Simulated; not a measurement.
Neutral californium, configuration [Rn] 5f10 7s2.

Calculated with a radial shooting solver on a logarithmic mesh with Libxc functionals: scalar-relativistic Kohn-Sham, PBE, spin-polarised, spherical densities, point nucleus; open shells are filled with parallel spins first (spin-orbit coupling, left out, can overturn this in heavy ions); hard spherical wall at 3 bohr.

Energy parts (eV):
part                       energy
total                  -896401.77
kinetic                1089419.59
electron-nucleus      -2304000.17
Hartree                 332648.60
exchange-correlation    -14469.78

Orbitals (lengths in bohr, moments of r in powers of bohr; r(max) is where P^2 peaks):
| orbital | occ. | eigenvalue (eV) | r(max) | <r^4> | <r^2> | <1/r> |
|---|---|---|---|---|---|---|
| 1s down | 1 | -135812.1 | 0.007183 | 1.378e-07 | 0.0002169 | 139.0 |
| 1s up | 1 | -135812.1 | 0.007183 | 1.378e-07 | 0.0002169 | 139.0 |
| 2s up | 1 | -26007.42 | 0.04361 | 0.00001828 | 0.003215 | 32.76 |
| 2s down | 1 | -26007.41 | 0.04361 | 0.00001828 | 0.003215 | 32.76 |
| 2p up | 3 | -21042.27 | 0.03807 | 0.00001795 | 0.002992 | 26.21 |
| 2p down | 3 | -21042.25 | 0.03807 | 0.00001794 | 0.002992 | 26.21 |
| 3s up | 1 | -6679.171 | 0.1240 | 0.0006435 | 0.02063 | 11.98 |
| 3s down | 1 | -6678.683 | 0.1240 | 0.0006435 | 0.02063 | 11.98 |
| 3p up | 3 | -5322.765 | 0.1286 | 0.0008124 | 0.02279 | 10.16 |
| 3p down | 3 | -5322.246 | 0.1286 | 0.0008124 | 0.02279 | 10.16 |
| 3d up | 5 | -4268.825 | 0.1055 | 0.0006332 | 0.01909 | 9.354 |
| 3d down | 5 | -4268.417 | 0.1055 | 0.0006331 | 0.01909 | 9.355 |
| 4s up | 1 | -1745.732 | 0.2754 | 0.01259 | 0.09395 | 5.243 |
| 4s down | 1 | -1745.421 | 0.2754 | 0.01259 | 0.09396 | 5.242 |
| 4p up | 3 | -1304.439 | 0.2978 | 0.01818 | 0.1119 | 4.520 |
| 4p down | 3 | -1304.186 | 0.2978 | 0.01817 | 0.1119 | 4.519 |
| 4d up | 5 | -903.2204 | 0.3003 | 0.02243 | 0.1212 | 4.079 |
| 4d down | 5 | -902.9365 | 0.3004 | 0.02241 | 0.1212 | 4.079 |
| 4f up | 7 | -492.3507 | 0.2577 | 0.02343 | 0.1160 | 3.740 |
| 4f down | 7 | -491.8882 | 0.2578 | 0.02338 | 0.1159 | 3.740 |
| 5s up | 1 | -380.8775 | 0.5633 | 0.2108 | 0.3885 | 2.408 |
| 5s down | 1 | -379.3913 | 0.5628 | 0.2097 | 0.3874 | 2.413 |
| 5p up | 3 | -241.0469 | 0.6304 | 0.3589 | 0.5019 | 2.048 |
| 5p down | 3 | -239.1208 | 0.6296 | 0.3568 | 0.5003 | 2.053 |
| 5d up | 5 | -105.9076 | 0.7054 | 0.7158 | 0.6875 | 1.711 |
| 5d down | 5 | -103.6343 | 0.7042 | 0.7138 | 0.6858 | 1.715 |
| 6s up | 1 | -38.6967 | 1.197 | 5.023 | 1.904 | 1.006 |
| 6s down | 1 | -36.6433 | 1.199 | 5.133 | 1.924 | 0.9988 |
| 6p up | 3 | -6.5762 | 1.459 | 9.231 | 2.656 | 0.8117 |
| 6p down | 3 | -5.0338 | 1.468 | 9.424 | 2.687 | 0.8044 |
| 5f up | 7 | 15.0262 | 0.8824 | 3.976 | 1.536 | 1.143 |
| 5f down | 3 | 17.2471 | 0.8819 | 4.147 | 1.568 | 1.135 |
| 6d up | 0 | 25.7718 | 1.839 | 14.87 | 3.482 | 0.6868 |
| 6d down | 0 | 26.8286 | 1.851 | 15.06 | 3.509 | 0.6820 |
| 7s up | 1 | 39.9307 | 2.189 | 20.01 | 3.978 | 0.7270 |
| 7s down | 1 | 40.9121 | 2.194 | 20.04 | 3.976 | 0.7288 |
| 6f up | 0 | 65.2917 | 2.166 | 18.68 | 3.761 | 0.7766 |
| 7p up | 0 | 65.7395 | 2.311 | 20.25 | 3.885 | 0.7676 |
| 6f down | 0 | 66.2774 | 2.172 | 18.65 | 3.748 | 0.7836 |
| 7p down | 0 | 66.8509 | 2.315 | 20.19 | 3.873 | 0.7697 |

The highest occupied level is 7s down at 40.912 eV. The configuration is held as typed, so some empty levels lie below it. Spin moment in Bohr magnetons: 4. Summed over all electrons, <r^2> = 58.01 bohr^2, which gives a Langevin (diamagnetic) susceptibility term of -45.9 x 10^-6 cm^3/mol. The pressure on the wall is 1600 GPa. The density falls to 0.001 e/bohr^3 at r = 2.91 bohr.

Time and hardware: the calculation behind this took 0.38 s of wall time on one thread (processor not recorded).
